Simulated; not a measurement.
ReC6⁻, 7 atoms. Hardware: 4 threads of Arm Neoverse N1 on a shared host.

In the def2 sets Re takes a core potential; there is no spin–orbit coupling. Correlated methods freeze 6 core orbitals; core or outer-core shells of Re are correlated, in sets that lack core-valence functions.

Q: How many basis functions does each of these runs have, and roughly what does it cost? r2SCAN-D4/def2-TZVPD, charge -1 singlet, energy, from earlier orbitals; CCSD(T)/def2-SVPD, charge -1 singlet, energy, from earlier orbitals; r2SCAN0-D4/def2-TZVPD, charge -1 singlet, energy, from earlier orbitals; MP2/def2-TZVPD, charge -1 singlet, energy, from earlier orbitals; PBE-D4/def2-TZVPD, charge -1 singlet, energy and forces, from earlier orbitals; PBE0-D4/def2-TZVPD, charge -1 singlet, energy, from earlier orbitals; HF/def2-TZVPD, charge -1 singlet, energy, from earlier orbitals; B3LYP-D4/def2-SVPD, charge -1 singlet, relaxation, 14 steps; LDA (SPW92)/def2-TZVPD, charge -1 singlet, energy, from earlier orbitals.

A: Other jobs shared the machine, so times can vary by a factor of up to 3. A dash marks memory too small to be measured apart from the calling script's.

| run | functions | fitting or Cholesky vectors | wall time | peak host memory (GiB) |
| --- | --- | --- | --- | --- |
| LDA (SPW92)/def2-TZVPD, charge -1 singlet, energy, from earlier orbitals | 265 | 1411 | 3.1 s | – |
| PBE-D4/def2-TZVPD, charge -1 singlet, energy and forces, from earlier orbitals | 265 | 1411 | 7 s | – |
| PBE0-D4/def2-TZVPD, charge -1 singlet, energy, from earlier orbitals | 265 | 1466 | 8.5 s | 0.72 |
| r2SCAN-D4/def2-TZVPD, charge -1 singlet, energy, from earlier orbitals | 265 | 1411 | 12 s | – |
| MP2/def2-TZVPD, charge -1 singlet, energy, from earlier orbitals | 265 | 1774 | 12 s | 0.89 |
| r2SCAN0-D4/def2-TZVPD, charge -1 singlet, energy, from earlier orbitals | 265 | 1466 | 14 s | 0.76 |
| HF/def2-TZVPD, charge -1 singlet, energy, from earlier orbitals | 265 | 2019 | 15 s | 1.1 |
| B3LYP-D4/def2-SVPD, charge -1 singlet, relaxation, 14 steps | 155 | 1364 | 60 s | – |
| CCSD(T)/def2-SVPD, charge -1 singlet, energy, from earlier orbitals | 155 | 1533 | 1.7 min | 1.7 |
